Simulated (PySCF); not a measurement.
## Computed properties of 2-ethenoxypropane (C5H10O), SMILES C(OC=C)(C)C

2-ethenoxypropane (C5H10O), SMILES C=COC(C)C. The structure is a stationary point at B3LYP-D3(BJ)/def2-SVP. One conformer was computed; it need not be the lowest. All values are computed for the isolated molecule unless a solvent is named; none is compared with measurement here.

**Structure.** All 42 harmonic modes at B3LYP-D3(BJ)/def2-SVP (PySCF) are real, so it is a minimum. With heavy atoms numbered as in [CH2:1]=[CH:2][O:3][CH:4]([CH3:5])[CH3:6], the shortest bond between them is C1–C2 at 1.336 Å and the longest C4–C6 at 1.525 Å.

**Vibrations.** The strongest infrared lines (harmonic, unscaled, degenerate partners summed) lie at 1242 cm⁻¹ (225 km/mol, C 43 %, O 32 %, H 25 %), 1727 cm⁻¹ (186 km/mol, C 86 %, H 13 %), 1168 cm⁻¹ (154 km/mol, C 47 %, H 33 %, O 20 %). The softest mode is at 71 cm⁻¹ and the zero-point energy is 88.0 kcal/mol.

**Electronic structure.** B3LYP/def2-TZVP (PySCF) places the frontier levels at -6.23 and 0.46 eV, a gap of 6.69 eV, and gives a dipole moment of 1.81 D and a mean polarisability of 69.1 bohr³. PBE/def2-TZVP (PySCF) at the same geometry gives -5.25 and -0.28 eV, so its gap is 1.72 eV narrower. An orbital gap is neither the optical nor the fundamental gap.

**Excitations.** TDA-ωB97X/def2-SVPD (PySCF) has S1 at 6.91 eV (179 nm, f = 0.085, bright); the most intense of the 6 singlets computed lies at 7.15 eV (f = 0.50). T1 (TDA) is at 4.22 eV, 2.69 eV under S1. TDA-PBE/def2-SVPD (PySCF) puts S1 at 5.36 eV. No vertical singlet excitation falls in the visible range (under 3.1 eV).

**NMR.** GIAO shifts at KT2/pcSseg-1 (PySCF) (non-relativistic, atoms alike by connectivity averaged): ¹³C from 26.0 to 151.5 ppm against TMS; ¹H from 1.5 to 6.3 ppm against TMS.
